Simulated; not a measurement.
Program: an electronic-structure code.

Input:

```yaml
crystal:
  periodic: [false, false, false]
  atoms:
    - { symbol: Sn, position_ang: [0.085073, 0.012605, 0.056913] }
    - { symbol: Cl, position_ang: [-0.077792, 0.301685, 2.444021] }
    - { symbol: Cl, position_ang: [2.202978, 0.392766, -0.918855] }
    - { symbol: H, position_ang: [-0.872452, 1.345513, -0.491134] }
    - { symbol: Cl, position_ang: [-1.191269, -1.838651, -0.808448] }
    - { symbol: O, position_ang: [1.22039, -1.971009, 0.975065] }
    - { symbol: H, position_ang: [0.572902, -2.647351, 0.672259] }
    - { symbol: H, position_ang: [1.00227, -1.819058, 1.92268] }
basis:
  gaussian: { orbitals: def2-SVP }
hamiltonian:
  xc: pbe
neb:
  order_check: false
  images: 5
  f_tol: 0.05
  max_iterations: 8
  initial_path: linear
  final_atoms:
    - { symbol: Sn, position_ang: [0.00635068, -0.47815639, -0.33437621] }
    - { symbol: Cl, position_ang: [0.91292748, 0.31848649, 2.94531421] }
    - { symbol: Cl, position_ang: [2.11116262, 0.26131938, -1.07887579] }
    - { symbol: H, position_ang: [-1.05737181, 0.7289354, 0.23596454] }
    - { symbol: Cl, position_ang: [-0.92617719, -1.67191109, -2.14462387] }
    - { symbol: O, position_ang: [0.28792386, -1.88825345, 1.09522684] }
    - { symbol: H, position_ang: [0.85709644, -2.61785487, 0.77586211] }
    - { symbol: H, position_ang: [0.75018792, -0.87606547, 2.35800916] }
  optimiser: quickmin
```

Launched with:

```bash
$ dft run input.yaml --threads 4 --pin off --max-ram 5120MiB --backend cpu --events-out ev --progress --plain --runs-dir out
```

Task: Does this input run?

Result: The input was rejected before any iteration.

```
Error: YAML parse error: error: line 31 column 14: unknown variant `quickmin`, expected one of quadratic_models, fire, lbfgs
  --> <input>:31:14
   |
29 |     - { symbol: H, position_ang: [0.85709644, -2.61785487, 0.77586211] }
30 |     - { symbol: H, position_ang: [0.75018792, -0.87606547, 2.35800916] }
31 |   optimiser: quickmin
   |              ^ unknown variant `quickmin`, expected one of quadratic_models, fire, lbfgs
```

Run time: the PBE/def2-SVP path search behind this (8 atoms in its input) lasted 0.02 s of wall time on 4 threads of Arm Neoverse V2. The host was shared with other jobs. The program was a development build.
